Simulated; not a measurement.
Total energies of Ga(NMe3)2H3 (C₆H₂₁GaN₂) from the program at PBE0-D4/def2-TZVP, gas phase (1 Eh = 27.2114 eV = 2625.5 kJ/mol). The reference geometry is relaxed at PBE-D4/def2-SVP.

```tsv
state	geometry	energy (Eh)
charge 0 singlet	reference	-2275.07240
charge 1 doublet	reference	-2274.77575
charge -1 doublet	reference	-2274.99315
free Ga atom (doublet)	–	-1924.55212
free N atom (quartet)	–	-54.54382
free C atom (triplet)	–	-37.80537
free H atom (doublet)	–	-0.50104
```

(1) Work out the vertical ionisation energy to the doublet.

(2) Work out the vertical electron affinity, to the doublet.

(3) Give the fundamental gap IE − EA, the Mulliken electronegativity (IE + EA)/2 and the hardness (IE − EA)/2.

(4) What is the binding energy per atom against free atoms?

(1) E(charge 1 doublet) − E(charge 0 singlet) = -2274.77575 − (-2275.07240) = 0.29665 Eh = 8.07 eV. For comparison, −ε of the highest occupied level is 6.58 eV at this level, 1.49 eV less.

(2) E(charge 0 singlet) − E(charge -1 doublet) = -2275.07240 − (-2274.99315) = -0.07925 Eh = -2.16 eV; negative, so the extra electron isn't bound. The basis lacks diffuse functions, which makes affinities too small.

(3) From the values in Eh: IE − EA = 0.29665 − (-0.07925) = 0.37590 Eh = 10.23 eV; (IE + EA)/2 = 2.96 eV; (IE − EA)/2 = 5.11 eV. The HOMO–LUMO gap of the same run is 7.54 eV, 2.69 eV smaller than the fundamental gap.

(4) Atoms: 1 × (-1924.55212) + 2 × (-54.54382) + 6 × (-37.80537) + 21 × (-0.50104) = -2270.99382 Eh. Binding: -2270.99382 − (-2275.07240) = 4.07858 Eh = 110.98 eV, or 3.70 eV for each of 30 atoms (no zero-point energy, no counterpoise term).

At PBE0-D4/def2-TZVP the highest occupied level of the charge -1 doublet lies above zero (up to 3.30 eV). By energy differences it is unbound by 2.16 eV (vertical, to the charge 0 singlet, at PBE0-D4/def2-TZVP) and held by the finite basis.

Timing: 3 timed runs behind this (PBE0-D4/def2-TZVP single point; inputs of 30 atoms) took 18 to 49 s of wall time each, on 4 threads of Arm Neoverse V2. Launch command: `dft run in.yaml --threads 4 --pin off --events-out ev --progress --plain --max-ram 6963MiB`. The hosts were shared, and the program was a development build.
